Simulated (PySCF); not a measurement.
**Computed structure and properties of [No(PH3)]2+**

System: [No(PH3)]2+ (singlet); start: template (C3v). Method: PySCF 2.14.0, RKS PBE0, No Stuttgart RSC 1997 with ECP60, P def2-SVP, H def2-SVP; non-relativistic Hamiltonian with scalar-relativistic core potentials where named; density fitting; no spin-orbit coupling.

Input of the relaxation:

```python
mol = gto.M(atom='''
No    -0.00000    -0.00000    -0.35773
P      0.00000     0.00000     2.66027
H      1.21001    -0.00000     3.40347
H     -0.60500     1.04790     3.40347
H     -0.60501    -1.04789     3.40347''',
    basis={'No': 'Stuttgart RSC 1997', 'P': 'def2-SVP', 'H': 'def2-SVP'},
    ecp={'No': 'Stuttgart RSC 1997'},
    charge=2, spin=0)
mf = dft.RKS(mol, xc='PBE0')
mf.grids.atom_grid = (50, 194)  # f atoms: unpruned, at least (60, 302)
mf = mf.density_fit()  # fitting sets: No AutoAux, P def2-universal-JKFIT, H def2-universal-JKFIT
mf.conv_tol = 1e-08; mf.max_cycle = 55
mf.kernel(dm0)  # dm0: converged density of the start geometry
# quasi-Newton relaxation in Cartesian coordinates to a largest gradient under 0.00045 Eh/bohr, steps kept in the point group
```

Run from Python with OMP_NUM_THREADS=2; the lines above give its settings. Where DIIS fails, smearing, a level shift and second-order steps follow.
It took 25 s on 2 threads of Intel(R) Xeon(R) 6975P-C (Granite Rapids), on a shared host, from the converged density of the start.

Course of the relaxation:

| step | energy above end (eV) | largest force component within the symmetry (eV/Å) |
| --- | --- | --- |
| 0 | 0.1310 | 0.832 |
| 1 | 0.0222 | 0.318 |
| 2 | 0.0034 | 0.144 |
| 3 | 0.0005 | 0.086 |
| 4 | 0.0001 | 0.048 |
| 5 | 0.0000 | 0.009 |

Relaxed geometry (C3v):

```xyz
5

No    0.0000    0.0000   -0.2034
P     0.0000    0.0000    2.7247
H     1.2819    0.0000    3.3305
H    -0.6409    1.1101    3.3305
H    -0.6409   -1.1101    3.3305
```

```json
{"contact": "No1–P2 (PH3)", "Å": "2.928"}
```

On the finer grid (75, 302):

```
HOMO                                                          : -18.34 eV
LUMO                                                          : -12.62 eV
Dipole about the centre of mass                               : 3.38 D
Set of Mulliken populations of No1 outside the core potential : s 4.23, p 12.04, d 10.09, f 14.00
D3(BJ) dispersion energy (not in the energies)                : -0.106 eV
```

```
atom  Mulliken (e)  Löwdin (e)  spin (e)
 No1          1.65        1.48      0.00
  P2         -0.17        0.35      0.00
  H3          0.17        0.05      0.00
  H4          0.17        0.05      0.00
  H5          0.17        0.05      0.00
```

A rough frequency check found all modes real, so this is a minimum.

Taking off one PH3 (charge 0, singlet; the rest: singlet) in vacuum, both parts rigid, costs 2.66 eV; the small basis without counterpoise inflates it. Parting with an electron moved from the ligand to the metal can be far cheaper, even downhill.

Rigid scan of PH3 along the line from its metal:

distance to P2 (Å), energy (eV) and a bar:
```
     2.63      0.260 ##############################
     2.73      0.103 ############
     2.83      0.023 ###
     2.93      0.000 
     3.03      0.020 ##
     3.13      0.071 ########
     3.33      0.232 ###########################
```

One start shape was tried, so this needn't be the lowest isomer.

No other spin state of this charge was computed.
